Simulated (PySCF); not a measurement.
H4Al2F2, singlet, geometry from GFN2-xTB (such geometries of metal compounds can be far from the true shape); DF-MP2/def2-SVP (PySCF).

This input is right and runs as meant.

PySCF was given this input:
```python
from pyscf import gto, scf, mp

mol = gto.Mole()
mol.atom = '''
    Al    1.40173971   -0.00501532   -0.01256999
    Al   -1.40173971    0.00501532    0.01256999
    F     0.00404000    1.17153603   -0.01691395
    H     2.06559006    0.01256621    1.36377058
    H     2.04065836   -0.02725807   -1.40059303
    F    -0.00404000   -1.17153603    0.01691395
    H    -2.04065836    0.02725807    1.40059303
    H    -2.06559006   -0.01256621   -1.36377058
'''
mol.basis = 'def2-svp'
mol.verbose = 4
mol.build()

mf = scf.RHF(mol)
mf = mf.density_fit(auxbasis='def2-universal-jkfit')
mf.kernel()

pt = mp.MP2(mf, frozen=12)
pt.kernel()
print('E(MP2) = %.10f' % pt.e_tot)
```

It converges to -685.43529 Eh.

Edit:
```diff
-pt = mp.MP2(mf, frozen=12)
+pt = mp.MP2(mf)
 pt.kernel()
```

Problem. What does the program do after this edit?

Solution. frozen was left out, so core electrons are correlated in a valence basis. The run ends without an error, but with the wrong result: -685.45953 Eh against -685.43529 Eh for the correct input (-15.21 kcal/mol). Signs: MP2 correlation energy -0.5408 Eh in place of -0.5165 Eh.

Edit:
```diff
-pt = mp.MP2(mf, frozen=12)
+pt = mp.MP2(mf, frozen=[1, 2, 3, 4, 5, 6, 7, 8, 9, 10, 11, 12])
 pt.kernel()
```

Problem. What does the program do after this edit?

Solution. The frozen orbitals were listed from 1, but PySCF counts from 0. The run ends without an error, but with the wrong result: -685.38168 Eh against -685.43529 Eh for the correct input (33.64 kcal/mol). Signs: MP2 correlation energy -0.4629 Eh in place of -0.5165 Eh.

Edit:
```diff
 pt.kernel()
-print('E(MP2) = %.10f' % pt.e_tot)
+print('E(MP2) = %.10f' % pt.e_corr)
```

Problem. Predict the outcome of the edited job.

Solution. pt.e_corr was printed as the total energy. The run ends without an error and prints the correlation energy, -0.51652 Eh, under the name of the total, which is -685.43529 Eh.

Edit:
```diff
-pt = mp.MP2(mf, frozen=12)
-pt.kernel()
+pt = mp.MP2(mf)
+pt.kernel(12)
 print('E(MP2) = %.10f' % pt.e_tot)
```

Problem. Predict the outcome of the edited job.

Solution. The core count was passed to kernel() in place of the constructor. The run ends without an error, but with the wrong result: -685.45953 Eh against -685.43529 Eh for the correct input (-15.21 kcal/mol). Signs: MP2 correlation energy -0.5408 Eh in place of -0.5165 Eh.
